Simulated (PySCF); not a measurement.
Successive ionisation energies of hassium

Calculated with PySCF 2.14, two-component X2C-1e (Gaussian nucleus, no Breit or QED terms), each ion in its own even-tempered basis; GMP2 freezes the deep shells of the larger ions and drops the highest virtual spinors; eV.

| ion | configuration | GHF (screened spin-orbit) | GMP2 (screened spin-orbit) | NIST | kind |
| --- | --- | --- | --- | --- | --- |
| Hs⁷⁴⁺ | [Ar] 3d10 4s2 4p4 | 5874.2 | 5875.1 | 5880 ± 90 | theoretical |
| Hs⁷⁵⁺ | [Ar] 3d10 4s2 4p3 | 5964.0 | 5965.0 | 5980 ± 100 | theoretical |
| Hs⁷⁶⁺ | [Ar] 3d10 4s2 4p2 | 6820.7 | 6822.2 | 6840 ± 110 | theoretical |
| Hs⁷⁷⁺ | [Ar] 3d10 4s2 4p1 | 6928.4 | 6928.8 | 6950 ± 120 | theoretical |
| Hs⁷⁸⁺ | [Ar] 3d10 4s2 | 7192.3 | 7195.4 | 7230 ± 120 | theoretical |
| Hs⁷⁹⁺ | [Ar] 3d10 4s1 | 7295.8 | 7297.4 | 7340 ± 140 | theoretical |
| Hs⁸⁰⁺ | [Ar] 3d10 | 11200.7 | 11202.2 | 11200 ± 150 | theoretical |
| Hs⁸¹⁺ | [Ar] 3d9 | 11400.8 | 11402.3 | 11390 ± 160 | theoretical |
| Hs⁸²⁺ | [Ar] 3d8 | 11611.6 | 11612.8 | 11610 ± 170 | theoretical |
| Hs⁸³⁺ | [Ar] 3d7 | 11836.3 | 11836.5 | 11830 ± 190 | theoretical |
| Hs⁸⁴⁺ | [Ar] 3d6 | 12050.0 | 12049.9 | 12040 ± 200 | theoretical |
| Hs⁸⁵⁺ | [Ar] 3d5 | 12257.3 | 12257.2 | 12250 ± 220 | theoretical |

(1) Where is the largest relative jump?

Answers

(1) From Hs⁷⁹⁺ to Hs⁸⁰⁺: 7297.4 to 11202.2 eV, where the electron removed from [Ar] 3d10 comes from a deeper shell or subshell.
